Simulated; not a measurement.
Calculated with an electronic-structure code (gas phase, PBE0-D4/def2-TZVP geometries, no zero-point term in ΔE). CCSD(T)/CBS is the MP2 limit (def2-TZVPP, def2-QZVPP) plus CCSD(T) − MP2 in def2-TZVPP, frozen cores. This one scheme is used for every species. Functionals use def2-TZVPP. HSE06 is defined as in plane-wave codes. Each species was taken in one conformer, which may not be the lowest.

Reaction (formal hydrolysis of the Al–C bond): `[BH2][AlH][CH2][SiH3]` + H₂O → `[BH2][AlH][OH]` + `C[SiH3]`

```
             level  ΔE (kJ/mol)  difference from CCSD(T)/CBS
         revPBE-D4       -119.4                          8.0
           PBE0-D4       -121.5                          5.9
        r2SCANh-D4       -129.9                         -2.5
      CAM-B3LYP-D4       -139.3                        -11.9
           ωB97X-V       -132.6                         -5.2
           ωB97M-V       -130.6                         -3.2
          PBE-QIDH       -128.0                         -0.6
            r2SCAN       -131.7                         -4.3
             HSE06       -125.1                          2.3
             BHLYP       -143.8                        -16.4
RPA@PBE/def2-TZVPP       -130.7                         -3.3
     CCSD/def2-SVP       -139.9                        -12.5
  CCSD(T)/def2-SVP       -138.2                        -10.8
SCS-MP2/def2-TZVPP       -136.3                         -8.9
     HF/def2-QZVPP       -148.2                        -20.8
    MP2/def2-QZVPP       -130.4                         -3.0
       CCSD(T)/CBS       -127.4                            0
```

Largest T1 diagnostic among the species: 0.012.

In def2-TZVPP, CCSD(T) changes the Hartree–Fock value by +18.0 kJ/mol (the triples alone add +2.8 kJ/mol) and MP2 changes it by +16.1 kJ/mol. Leaving LDA and LC-ωPBE aside and taking each functional with its dispersion term where it has one, the values, not all of them listed here, spread over 20.1 kJ/mol, from B2PLYP to revPBE-D4.

CCSD(T)/CBS has its own doubt, a few kJ/mol and more with outer-core shells, so smaller differences from it don't rank the levels.

Wall-clock times of runs on species here (3 to 12 atoms): CCSD(T)/def2-SVP single point (4 runs), 0.15 to 3.8 s each; PBE0-D4/def2-TZVPP single point (4 runs), 0.2 to 4.3 s each; B3LYP-D4/def2-TZVPP single point (4 runs), 0.25 to 7.5 s each; wB97X-V/def2-TZVPP single point (4 runs), 0.5 to 12 s each; PBE0-D4/def2-TZVP relaxation (4 runs), 0.8 to 26 s each; PBE0-D4/def2-TZVP vibrational analysis (4 runs), 0.8 s to 3.5 min each. They ran on 2 to 4 threads of Arm Neoverse V1 or Arm Neoverse V2 (where recorded). Some hosts were shared, so the times are rough. The program was a development build.
